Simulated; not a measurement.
The program was given this input:
Input:
```yaml
crystal:
  periodic: [false, false, false]
  atoms:
    - {symbol: C, position_ang: [-0.30653300, -0.14551000, 0.00000000]}
    - {symbol: C, position_ang: [0.99669000, 0.12698100, 0.00000000]}
    - {symbol: Cl, position_ang: [-0.93808800, -1.75650600, 0.00000000]}
    - {symbol: H, position_ang: [-1.07763100, 0.61543700, 0.00000000]}
    - {symbol: H, position_ang: [1.32556300, 1.15959900, 0.00000000]}
basis:
  gaussian:
    orbitals: def2-TZVP
total_charge: -1
magnetization: {spin_polarized: false}
correlation: {method: bccd}
```

Q: What does this run give for the coupled-cluster correlation energy (without the perturbative part), MP2 correlation energy, total energy, number of basis functions?

A: 
- coupled-cluster correlation energy (without the perturbative part): -0.5420 Eh
- MP2 correlation energy: -0.5127 Eh
- total energy: -536.8805 Eh
- number of basis functions: 111

A gas-phase anion may not be bound at this level; its values then depend on the basis.
